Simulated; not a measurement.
`CO[SiH2][GeH3]` + `[SiH3]S` → `[SiH3][S][GeH3]` + `CO[SiH3]` at 500 K and 1 bar (cleavage of the Ge–Si bond).

Gas-phase electronic energies from the program, PBE0-D4/def2-TZVP geometries. CBS: MP2 limit from def2 TZ/QZ plus the TZ coupled-cluster correction, frozen cores. For Ge outer-core shells are correlated without core-valence functions, which leaves a few kJ/mol of doubt a bond. Scalar relativity is left out up to krypton. One conformer a species, not always the lowest.

```json
{"species": "`CO[SiH2][GeH3]`", "CCSD(T)/CBS energy (Eh)": "-2483.24690", "H − E (kJ/mol)": "269.0", "S (J/(mol·K))": "447.7"}
{"species": "`[SiH3]S`", "CCSD(T)/CBS energy (Eh)": "-689.27336", "H − E (kJ/mol)": "117.6", "S (J/(mol·K))": "310.5"}
{"species": "`[SiH3][S][GeH3]`", "CCSD(T)/CBS energy (Eh)": "-2766.60510", "H − E (kJ/mol)": "175.9", "S (J/(mol·K))": "412.2"}
{"species": "`CO[SiH3]`", "CCSD(T)/CBS energy (Eh)": "-405.93001", "H − E (kJ/mol)": "211.0", "S (J/(mol·K))": "345.4"}
```

H − E and S are ideal-gas, rigid-rotor, harmonic terms from PBE0-D4/def2-TZVP, for one conformer and one mirror image of each species. 1 Eh = 2625.50 kJ/mol, R = 8.31446 J/(mol·K).

Question: By hand: ΔE, ΔH, ΔS and ΔG.

Answer: ΔE = (-2766.60510) + (-405.93001) − (-2483.24690) − (-689.27336) = -0.01485 Eh = -39.0 kJ/mol. Δ(H − E) = 175.9 + 211.0 − 269.0 − 117.6 = 0.3, so ΔH = -38.7 kJ/mol. ΔS = 412.2 + 345.4 − 447.7 − 310.5 = -0.6 J/(mol·K). ΔG = -38.7 − 500 × (-0.6)/1000 = -38.4 kJ/mol.

Question: By hand: the equilibrium constant, and the temperature at which ΔG would vanish if ΔH and ΔS stayed fixed.

Answer: log₁₀ K = −ΔG/(RT ln 10) = 4.0. ΔG = 0 at ΔH/ΔS = 64500 K, far beyond where these terms or the molecules hold.

The number of gas molecules stays the same, so ΔS is small and ΔH decides. A doubt of 5 kJ/mol in ΔE shifts log₁₀ K by 0.5 here. Other conformers and mirror images would add mixing entropy, several J/(mol·K) or more a flexible species. Modes under 60 cm⁻¹, often nearly free rotors, make the harmonic entropy too high. These are equilibria of isolated gas molecules and say nothing of rates. Largest T1 diagnostic: 0.012 (customary marks: 0.02 for closed shells, 0.045 for open ones).

Wall times of runs on species here (6 to 12 atoms): PBE0-D4/def2-TZVP relaxation (4 runs), 7.5 to 44 s each; PBE0-D4/def2-TZVP vibrational analysis (4 runs), 28 s to 2.8 min each. They ran on 2 to 4 threads of Arm Neoverse V1 (where recorded). Some hosts were shared, so the times are rough. The program was a development build.
